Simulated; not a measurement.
Species: C3H4NSSi, charge -1, multiplicity 1. SMILES: [SiH2-]c1nccs1
Geometry: optimised at B3LYP-D3(BJ)/def2-TZVP.

Parts of the frozen-core correlation energy in STO-3G (hartree). Frozen orbitals: 14; correlated occupied orbitals by spin: 16 and 16; virtual: 12 and 12.

```csv
term,value
reference (HF),-846.86913
MP2 opposite-spin,-0.24166
MP2 same-spin,-0.06158
CCSD correlation,-0.35705
(T),-0.00941
T1 diagnostic,0.012
largest doubles amplitude,0.095
```
